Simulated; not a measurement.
The structure below was handed to an optimiser as a first guess. C2H4N (intended: SMILES [CH2]N=C), all coordinates scaled by 1.25.

```xyz
7

C      1.4261    -0.0889    -0.3645
N      0.0219     0.6679    -0.1579
C     -1.4246     0.1722     0.3481
H      1.5426    -1.4350    -0.5316
H      2.5354     0.6636    -0.4736
H     -2.4879     0.9430     0.0544
H     -1.6135    -0.9228     1.1252
```
Charge 0, spin multiplicity 2.

The numbers are results of CAM-B3LYP/def2-TZVP, unrestricted as run, not measurements.

After 11 energy evaluations the energy has fallen by 155.7 kcal/mol and the intended bonds are there. Against the start: Newly counted as bonds: C1–H4 (1.36 → 1.09 Å), C1–H5 (1.34 → 1.08 Å), C3–H6 (1.35 → 1.08 Å), C3–H7 (1.36 → 1.09 Å). The end point (C2v): minimum.

Final geometry:
```xyz
7

C      1.1046    -0.0354    -0.2562
N      0.0204     0.6979    -0.1764
C     -1.1012     0.1512     0.2270
H      1.1072    -1.0962     0.0039
H      2.0261     0.4233    -0.5900
H     -1.9914     0.7632     0.2901
H     -1.1657    -0.9039     0.5017
```

At the end point <S²> = 0.79. Bonds are judged by distance (1.2 times the sum of covalent radii, 1.32 for bridging hydrogen, 1.5 where pieces are held stiffly; atoms across a flat four-ring of two O, N, S or halogen bridges, and doubly bridged s-block atoms, are not joined).
